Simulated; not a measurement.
Species: C$_{3}$H$_{7}$Br, charge 0, singlet. C3H7Br (2-bromopropane, SMILES CC(C)Br).
B3LYP-D3(BJ)/def2-TZVP minimum from the program:
```xyz
11

C     -0.8231    -1.8323    -0.1555
C      0.1400    -0.7736    -0.6490
C      1.5977    -1.1372    -0.4618
Br    -0.2324     0.9435     0.3042
H     -0.6680    -2.0367     0.9045
H     -0.6518    -2.7591    -0.7112
H     -1.8591    -1.5308    -0.3015
H     -0.0649    -0.5170    -1.6858
H      1.8214    -1.3218     0.5895
H      1.8136    -2.0511    -1.0232
H      2.2567    -0.3489    -0.8223
```
Charge 0, spin multiplicity 1.

Wanted: atomisation energy (electronic, to ground-state atoms), in kcal/mol. UHF or UKS for unpaired electrons; spin-orbit terms are left out. Correlated methods leave the cores frozen (noble-gas shells, and filled d and f shells in the p block). No relativity. CBS(X,Y): correlation extrapolated as X^-3, Hartree-Fock from the larger set. A bracket is a step between two methods taken in the basis named. For partners of very few electrons the exact lower level stands in for a higher one. Spin-orbit terms, left out, reach several kcal/mol for Br and I, and more for heavier atoms.

CCSD(T)/CBS(cc-pVTZ,cc-pVQZ) + [CCSDT(Q) - CCSD(T)]/cc-pVDZ gives 976.5 kcal/mol.

What does PBE/def2-TZVPD give here, and how do the other levels compare?

PBE gives 988.6 kcal/mol, 12.1 kcal/mol above it. Differences of the others: B3LYP/def2-TZVPD -8.5; PBE0/def2-TZVPD 2.0; wB97M-V/def2-TZVPD -0.1; CCSD(T)/CBS(cc-pVTZ,cc-pVQZ) -0.4 kcal/mol.
